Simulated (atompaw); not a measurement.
**Building the PAW (atompaw) potential for Pu (Z = 94) (PBE, scalar-relativistic).**

* Element: plutonium (Pu)
* Generator: atompaw 4.2.0.5
* Type: PAW
* Functional: PBE
* Relativity: scalar-relativistic
* Frozen core: [Xe] 4f14 5d10 6s2
* Valence charge: 14
* Reference configuration: 5f5 6p6 6d1 7s2 7p0
* Partial waves: 7s (bound): rc 2.95 bohr; 7s channel at 0.55 Ry: rc 3.00 bohr; 6p (bound): rc 2.75 bohr; 7p (bound, empty): rc 3.00 bohr; 6d (bound): rc 3.00 bohr; 6d channel at 0.85 Ry: rc 3.00 bohr; 5f (bound): rc 1.15 bohr; 5f channel at 0.2 Ry: rc 3.00 bohr
* Local potential: troulliermartins scheme with l = 4 at 1 Ry, radius 2.70 bohr
* Core correction: smooth core density matched at 2.40 bohr
* Augmentation charge: besselshape compensation charge, radius 2.60 bohr; PAW radius 3.00 bohr; waves and projectors: custom polynom2 7 10 vanderbiltortho

All-electron outer shells of the reference configuration (PBE, scalar-relativistic, ld1.x):

| shell | level (eV) | outermost node (bohr) | outermost maximum (bohr) |
| --- | --- | --- | --- |
| 5d | -110.20 | 0.41 | 0.76 |
| 6s | -52.01 | 0.75 | 1.29 |
| 6p | -24.68 | 0.85 | 1.54 |
| 5f | -5.15 | 0.42 | 0.98 |
| 7s | -4.38 | 1.67 | 3.34 |
| 6d | -2.19 | 1.02 | 2.33 |
| 7p | -1.13 | 2.13 | 4.86 |

Question: Does the potential have ghost states?

Answer: Ghost state, extra bound levels that the all-electron valence spectrum of the same l lacks: s at -102.6 eV (other channels not judged). A true bound ghost makes a file unfit for plane-wave use.

Question: Is the overlap operator S = 1 + Σ q|β⟩⟨β| positive definite (Bessel basis up to 400 Ry)?

Answer: Yes: its lowest eigenvalue is 0.13 (s channel).

Timing: the atompaw run behind this took 16 s (wall time) on one thread (processor not recorded).
